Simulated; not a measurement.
A geometry optimisation was started from the structure below. [Be(Me)]+ (intended: SMILES [Be+][CH3]), all coordinates scaled by 1.25.

```xyz
5

Be    -1.4400    -0.8500    -1.1322
C      0.0411     0.0253     0.0321
H      0.8051    -0.8539     0.7727
H     -0.4009     0.9256     0.9818
H      0.9946     0.7530    -0.6544
```
Charge +1, spin multiplicity 1.

The numbers are results of Hartree-Fock/def2-TZVP, restricted, not measurements.

After 7 energy evaluations the energy has fallen by 92.2 kcal/mol and the intended bonds are there. Against the start: Newly counted as bonds: Be1–C2 (2.08 → 1.67 Å), C2–H3 (1.38 → 1.09 Å), C2–H4 (1.38 → 1.09 Å), C2–H5 (1.38 → 1.09 Å). The end point (C3v): minimum.

Final geometry:
```xyz
5

Be    -1.1082    -0.6522    -0.8730
C      0.0856     0.0504     0.0674
H      0.6213    -0.7257     0.6046
H     -0.3721     0.7348     0.7744
H      0.7733     0.5927    -0.5734
```

Bonds are judged by distance (1.2 times the sum of covalent radii, 1.32 for bridging hydrogen, 1.5 where pieces are held stiffly; atoms across a flat four-ring of two O, N, S or halogen bridges, and doubly bridged s-block atoms, are not joined).
